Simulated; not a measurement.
The numbers below are computed, except where a source is named.
Question: The mean radii <r> (bohr) of the occupied orbitals of an atom or ion are listed with their occupations. Code: a radial shooting solver on a logarithmic mesh with Libxc functionals. Model: scalar-relativistic Kohn-Sham, LDA (Slater exchange, VWN5 correlation), spin-polarised, spherical densities, finite nucleus; Fermi nuclear charge, rms radius of each element as measured or else 0.836 A^(1/3) + 0.57 fm.

| orbital | occ. | <r> |
|---|---|---|
| 1s up | 1 | 0.01181 |
| 1s down | 1 | 0.01181 |
| 2s up | 1 | 0.04918 |
| 2s down | 1 | 0.04918 |
| 2p up | 3 | 0.04702 |
| 2p down | 3 | 0.04702 |
| 3s up | 1 | 0.1215 |
| 3s down | 1 | 0.1215 |
| 3p up | 3 | 0.1252 |
| 3p down | 2 | 0.1252 |

Name the element and its charge. Open shells, if any, are filled with parallel spins first.

Answer: Z = 101, mendelevium, charge +84: Md84+ in [Ne] 3s2 3p5. The 1s radius gives Z: for a bare nucleus <r> = (2 gamma + 1)/(2Z) with gamma = sqrt(1 - (Z/c)^2), 0.01164 bohr for Z = 101, and screening makes it slightly larger (0.01181 here). The occupations add up to 17, and the charge is Z minus that.

Time and hardware: the calculation behind this took 0.11 s of wall time on one thread (processor not recorded).
